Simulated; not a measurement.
Total energies of `OC1(O)CB1F`.

Z-matrix (Å, degrees):
```
C
O 1 1.385
C 1 1.574 2 116.0
O 1 1.385 2 116.0 3 -141.3
B 1 1.529 2 118.7 3 67.2
H 2 0.965 1 109.0 3 62.3
H 3 1.088 1 116.4 2 -1.3
H 3 1.088 1 116.3 2 -140.2
H 4 0.965 1 109.0 2 78.9
F 5 1.304 1 150.6 2 75.5
```

Charge 0, multiplicity 1. The structure was optimised at the PBE0-D4/def2-TZVP level. It is one conformer, not always the lowest. Basis def2-TZVPP, the Gaussian-basis code of the program.

RPA on PBE orbitals: Hartree–Fock energy of these orbitals -351.97868 Eh, correlation -1.76548 Eh (frozen core).

| functional | kind | energy without D4 (Eh) | D4 term (kJ/mol) |
| --- | --- | --- | --- |
| LDA (SPW92) | LDA | -351.20473 | – |
| PBE | GGA | -353.50756 | -17.1 |
| revPBE | GGA | -353.78549 | -59.1 |
| BLYP | GGA | -353.82068 | -38.7 |
| r2SCAN | meta-GGA | -353.72095 | -4.2 |
| B97M-V | meta-GGA with VV10 | -353.83009 | – |
| PBE0 | global hybrid, 25 % exact exchange | -353.51698 | -14.2 |
| B3LYP | global hybrid, 20 % | -353.90260 | -27.4 |
| r2SCANh | meta-GGA hybrid, 10 % | -353.70184 | -4.4 |
| r2SCAN0 | meta-GGA hybrid, 25 % | -353.67462 | -4.8 |
| HSE06 (plane-wave form) | screened hybrid | -353.50035 | -13.1 |
| BHLYP | global hybrid, 50 % | -353.72466 | -18.9 |
| CAM-B3LYP | range-separated hybrid | -353.77041 | -14.2 |
| LC-ωPBE | long-range corrected hybrid | -353.68436 | – |
| ωB97X-V | range-separated hybrid GGA with VV10 | -353.78583 | – |
| ωB97M-V | range-separated hybrid meta-GGA with VV10 | -353.79010 | – |
| B2PLYP | double hybrid | -353.65293 | – |
| PBE-QIDH | double hybrid | -353.46510 | – |

B3LYP takes the VWN-RPA correlation (the form of Gaussian; ORCA's B3LYP/G). HSE06 is the plane-wave form, built on full-range PBE exchange. The double hybrids freeze the cores in their second-order part.

LC-ωPBE has ω = 0.4 bohr⁻¹.

Wall times of runs on this molecule (10 atoms): LC-wPBE/def2-TZVPP single point, 1.9 s; PBE0-D4/def2-TZVPP single point, 2.5 s; B97M-V/def2-TZVPP single point, 6.5 s; wB97M-V/def2-TZVPP single point, 10 s; PBE0-D4/def2-TZVP relaxation, 18 s; PBE0-D4/def2-TZVP vibrational analysis, 1.8 min. They ran on 4 threads of Arm Neoverse V1 (where recorded). Some hosts were shared, so the times are rough. The program was a development build.
